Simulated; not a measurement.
Results of a calculation; reference values are marked as such.
All-electron atom: Cf3+ in [Rn] 5f7.5 7s1.5 (fractional occupations, a model configuration).

Level of theory: scalar-relativistic Kohn-Sham, r2SCAN, spin-polarised, spherical densities, finite nucleus; open shells are filled with parallel spins first (spin-orbit coupling, left out, can overturn this in heavy ions); meta-GGA in the generalised Kohn-Sham scheme; Fermi nuclear charge, rms radius 5.84 fm (estimated from 0.836 A^(1/3) + 0.57 fm) (a radial shooting solver on a logarithmic mesh with Libxc functionals).

Energy parts (hartree):
total: -32914.8688
kinetic: 39792.0686
electron-nucleus: -84177.0398
Hartree: 11998.8308
exchange-correlation: -528.7284

Orbitals (lengths in bohr, moments of r in powers of bohr):
| orbital | occ. | eigenvalue (hartree) | <r^4> | <r^2> |
|---|---|---|---|---|
| 1s up | 1 | -4985.917 | 1.390e-07 | 0.0002180 |
| 1s down | 1 | -4985.917 | 1.390e-07 | 0.0002180 |
| 2s up | 1 | -958.2501 | 0.00001841 | 0.003226 |
| 2s down | 1 | -958.2500 | 0.00001841 | 0.003226 |
| 2p up | 3 | -777.5431 | 0.00001796 | 0.002992 |
| 2p down | 3 | -777.5426 | 0.00001796 | 0.002992 |
| 3s up | 1 | -248.5540 | 0.0006463 | 0.02067 |
| 3s down | 1 | -248.5036 | 0.0006461 | 0.02067 |
| 3p up | 3 | -198.9751 | 0.0008125 | 0.02277 |
| 3p down | 3 | -198.9217 | 0.0008122 | 0.02277 |
| 3d up | 5 | -159.9219 | 0.0006347 | 0.01910 |
| 3d down | 5 | -159.8811 | 0.0006344 | 0.01910 |
| 4s up | 1 | -67.07404 | 0.01261 | 0.09404 |
| 4s down | 1 | -67.05102 | 0.01262 | 0.09410 |
| 4p up | 3 | -50.86785 | 0.01809 | 0.1116 |
| 4p down | 3 | -50.85374 | 0.01809 | 0.1116 |
| 4d up | 5 | -35.92262 | 0.02239 | 0.1210 |
| 4d down | 5 | -35.90424 | 0.02235 | 0.1210 |
| 4f up | 7 | -20.65255 | 0.02344 | 0.1159 |
| 4f down | 7 | -20.61139 | 0.02334 | 0.1158 |
| 5s up | 1 | -16.56116 | 0.2134 | 0.3912 |
| 5s down | 1 | -16.42316 | 0.2100 | 0.3881 |
| 5p up | 3 | -11.44232 | 0.3547 | 0.5001 |
| 5p down | 3 | -11.25257 | 0.3496 | 0.4960 |
| 5d up | 5 | -6.36411 | 0.6723 | 0.6714 |
| 5d down | 5 | -6.13905 | 0.6722 | 0.6688 |
| 6s up | 1 | -3.55086 | 4.454 | 1.774 |
| 6s down | 1 | -3.38676 | 4.791 | 1.836 |
| 6p up | 3 | -2.22870 | 10.12 | 2.634 |
| 6p down | 3 | -2.12217 | 10.90 | 2.734 |
| 5f up | 7 | -1.66431 | 3.233 | 1.324 |
| 5f down | 0.5 | -1.44959 | 3.845 | 1.412 |
| 7s up | 1 | -1.00590 | 113.9 | 9.073 |
| 7s down | 0.5 | -0.94476 | 129.3 | 9.624 |

The highest occupied level is 7s down at -25.708 eV. Summed over all electrons, <r^2> = 58.13 bohr^2, which gives a Langevin (diamagnetic) susceptibility term of -46 x 10^-6 cm^3/mol. The spin density at the nucleus is 263.0 e/bohr^3 (1s 1.3, 2s -2.3, 3s -48.8, 4s 63.1, 5s -182.9, 6s 162.3, 7s 270.4).

The calculation behind this needed 0.31 s of wall time on one thread (processor not recorded).
